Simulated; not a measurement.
All-electron atom: Fm II in [Rn] 5f13 (not the ground configuration). Calculated with a radial shooting solver on a logarithmic mesh with Libxc functionals: Dirac Kohn-Sham, PBE, spin-unpolarised, spherical densities, point nucleus; open shells fill j = l - 1/2 first. Some entries of the table are withheld. Estimate them.

orbital,occ.,eigenvalue (hartree),<1/r> (bohr^-1),<r^2> (bohr^2)
1s1/2,2,-5239.292,145.0,0.0002039
2s1/2,2,-1010.832,37.36,0.002963
2p1/2,2,-976.5861,37.16,0.002003
2p3/2,4,-761.3646,25.12,0.003160
3s1/2,2,-261.6735,13.41,0.01928
3p1/2,2,-246.2359,13.27,0.01718
3p3/2,4,-195.5571,10.07,0.02321
3d3/2,4,-172.2062,9.977,(1)
3d5/2,6,-162.4900,9.396,(2)
4s1/2,2,-69.74873,5.743,0.08791
4p1/2,2,-62.65082,5.618,0.08686
4p3/2,4,-48.89348,4.524,0.1126
4d3/2,4,-37.95345,4.351,(3)
4d5/2,6,-35.51651,4.146,(4)
4f5/2,6,(5),3.908,0.1062
4f7/2,8,(6),3.831,0.1098
5s1/2,2,-16.00480,2.603,0.3596
5p1/2,2,-13.09072,2.486,0.3838
5p3/2,4,-9.53322,2.065,0.4986
5d3/2,4,-5.33849,1.845,0.6043
5d5/2,6,-4.81493,1.761,0.6521
6s1/2,2,-2.26940,1.067,1.792
6p1/2,2,-1.42397,0.9362,(7)
6p3/2,4,-0.91058,0.7441,(8)
5f5/2,6,-0.28021,1.196,1.709
5f7/2,7,-0.21231,1.143,1.987

Answer. 
(1) 3d3/2 <r^2> (bohr^2): 0.01722
(2) 3d5/2 <r^2> (bohr^2): 0.01880
(3) 4d3/2 <r^2> (bohr^2): 0.1096
(4) 4d5/2 <r^2> (bohr^2): 0.1174
(5) 4f5/2 eigenvalue (hartree): -21.09983
(6) 4f7/2 eigenvalue (hartree): -20.42306
(7) 6p1/2 <r^2> (bohr^2): 2.288
(8) 6p3/2 <r^2> (bohr^2): 3.412

Run time: the run behind this took 0.21 s (wall time) on one thread of Arm Neoverse V2. The host was shared with other jobs.
